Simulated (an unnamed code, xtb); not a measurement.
**C5H8BF: which of two isomers lies lower**

Structure I is `C=C/C=C(\C)BF`, a singlet and structure II is `CC#CB(F)CC`, a singlet. Both are isolated molecules in the gas phase, relaxed with B3LYP-D3(BJ)/def2-SVP; the shapes shown needn't be the lowest conformers.

I (Å):

```xyz
15

C     1.0722    1.5502   -1.1180
C     1.1365    0.8526    0.0311
C     0.9879   -0.5898    0.0964
C     1.0427   -1.3571    1.2216
C     1.2746   -0.7635    2.5941
B     0.8599   -2.8867    1.0662
F     0.6534   -3.4209   -0.1389
H     0.9011    1.0488   -2.0760
H     1.1874    2.6366   -1.1379
H     1.3089    1.3892    0.9694
H     0.8164   -1.0948   -0.8615
H     1.2803   -1.5438    3.3690
H     2.2400   -0.2329    2.6553
H     0.4913   -0.0358    2.8663
H     0.8938   -3.6564    2.0007
```

II (Å):

```xyz
15

C     3.6096   -1.6165   -0.1547
C     2.4849   -0.7107   -0.3286
C     1.5499    0.0587   -0.4812
C    -1.1236    0.5606   -0.1994
C    -1.3080   -0.8375    0.3950
B     0.3304    0.9629   -0.6383
F     0.5072    2.1746   -1.1802
H     4.0191   -1.9187   -1.1329
H     3.3169   -2.5294    0.3889
H     4.4229   -1.1281    0.4070
H    -1.7762    0.7051   -1.0831
H    -1.4649    1.3397    0.5113
H    -1.0033   -1.6182   -0.3201
H    -0.6887   -0.9723    1.2961
H    -2.3553   -1.0317    0.6763
```

Quicker runs give these differences E(II) − E(I): GFN2-xTB +0.185 eV; HF/STO-3G −0.893 eV (at GFN2-xTB geometries); r2SCAN-D4/def2-SVP −0.077 eV (at GFN2-xTB geometries).

Task: Estimate E(II) − E(I) at the level CCSD(T)/def2-SVP + ΔMP2/def2-TZVPP.

Result: Calculated at CCSD(T)/def2-SVP + ΔMP2/def2-TZVPP: E(II) − E(I) = −0.097 eV, so structure II lies lower.

How the difference moves with the method:

| level | geometry | E(II) − E(I) (eV) | departure from the last row (eV) | job, with rough time for the two |
| --- | --- | --- | --- | --- |
| GFN2-xTB | GFN2-xTB | +0.185 | +0.282 | optimisation |
| HF/STO-3G | GFN2-xTB | −0.893 | −0.795 | single point, 0.32 s |
| r2SCAN-D4/def2-SVP | GFN2-xTB | −0.077 | +0.021 | single point, 3.4 s |
| B3LYP-D3(BJ)/def2-SVP | B3LYP-D3(BJ)/def2-SVP | −0.025 | +0.072 | optimisation, 40 s |
| HF/def2-SVP | B3LYP-D3(BJ)/def2-SVP | −0.184 | −0.086 | part of the CCSD(T) run |
| MP2/def2-SVP | B3LYP-D3(BJ)/def2-SVP | −0.237 | −0.140 | part of the CCSD(T) run |
| CCSD(T)/def2-SVP | B3LYP-D3(BJ)/def2-SVP | −0.092 | +0.006 | single point |
| CCSD(T)/def2-SVP + ΔMP2/def2-TZVPP | B3LYP-D3(BJ)/def2-SVP | −0.097 |  | single point, 74 s |

As drawn, II has 1 C≡C, 1 C–B, 1 C–H in place of 2 C=C, 1 B–H.

GFN2-xTB puts the two in the other order. The largest departure from CCSD(T)/def2-SVP + ΔMP2/def2-TZVPP is that of HF/STO-3G, 0.795 eV. The last row adds to CCSD(T) the change of the MP2 difference between the two basis sets, here −0.006 eV.

With thermal terms from frequencies at re-optimised GFN2-xTB minima (ideal gas, soft modes damped towards free rotors, one conformer each, 298.15 K, 1 atm): on the last row, ΔE + ΔZPE = −0.071, ΔH = −0.047, ΔG = −0.117 eV.

The correlated steps freeze 7 core orbitals. Run with the unnamed code, xtb 6.7.1; the last row on 4 threads of Arm Neoverse V1 on a shared host.
